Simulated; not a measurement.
Results of a calculation; reference values are marked as such.
Species: the rubidium ion Rb4+. Configuration: [Ar] 3d9 4s2 4p3 4f1 (not the ground configuration). Level of theory: scalar-relativistic Kohn-Sham, BLYP, spin-polarised, spherical densities, finite nucleus; open shells are filled with parallel spins first (spin-orbit coupling, left out, can overturn this in heavy ions); Fermi nuclear charge, rms radius 4.2036 fm (a radial shooting solver on a logarithmic mesh with Libxc functionals).

Local quantities along the radius. ELF = 1/(1 + alpha^2) is the electron localisation function; alpha = (tau - tau_W)/tau_unif compares the Pauli kinetic energy density with that of the uniform gas (summed over spins). tau is taken from the large components.

```
   r/bohr * ELF (the largest magnitude, 1, reaches the edge; | marks zero)
 0.003154 |                                                      *
 0.003642 |                                                      *
 0.004207 |                                                      *
 0.004819 |                                                      *
 0.005566 |                                                      *
 0.006377 |                                                      *
 0.007364 |                                                      *
 0.008437 |                                                      *
 0.009744 |                                                      *
  0.01125 |                                                      *
  0.01289 |                                                      *
  0.01489 |                                                      *
  0.01706 |                                                      *
   0.0197 |                                                     *
  0.02257 |                                                     *
  0.02607 |                                                    *
   0.0301 |                                                 *
  0.03449 |                                            *
  0.03983 |                                    *
  0.04563 |                          *
   0.0527 |                   *
  0.06038 |                *
  0.06973 |                 *
  0.08053 |                       *
  0.09226 |                               *
   0.1066 |                                      *
   0.1221 |                                          *
    0.141 |                                          *
   0.1615 |                                       *
   0.1865 |                              *
   0.2154 |                  *
   0.2468 |             *
    0.285 |                *
   0.3266 |                         *
   0.3771 |                                    *
   0.4321 |                                         *
    0.499 |                                          *
   0.5763 |                                       *
   0.6603 |                               *
   0.7625 |                  *
   0.8736 |           *
    1.009 |              *
    1.156 |                          *
    1.335 |                                      *
    1.542 |                                        *
    1.766 |                                *
     2.04 |               *
    2.337 |    *
    2.699 | *
    3.092 |*
    3.571 |*
    4.124 |*
    4.725 *
    5.457 *
    6.252 *
     7.22 *
    8.272 *
```

On this mesh the ELF has minima near r = 0.060, 0.25, 0.87 bohr, which separate the shells, and maxima near 0.14 (0.78), 0.50 (0.78), 1.5 (0.74).

Run time: the calculation behind this needed 0.2 s of wall time on one thread of Arm Neoverse V2. The host was shared with other jobs, which can slow a run.
